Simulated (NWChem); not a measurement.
|  | SMILES | formula | geometry optimised at |
|---|---|---|---|
| A | [Cl][Sn]([Cl])([NH2])[Cl] | SnNH2Cl3 | PBE0/def2-SVP |
| B | [OH][Be][I] | BeHOI | PBE-D3(BJ)/def2-SVP |
| C | CB(P)O | CH6BOP | PBE0/def2-SVP |
| D | [PH3]->[Au][SH] | AuPH4S | PBE-D3(BJ)/def2-SVP |

Rank by dipole moment, lowest first, as NWChem gives it at KT2/def2-SVP; def2 core potentials past Kr. Flexible species stand in one conformer each, which need not be the lowest.

B (2.15 D), C (2.42 D), A (2.77 D), D (6.03 D)
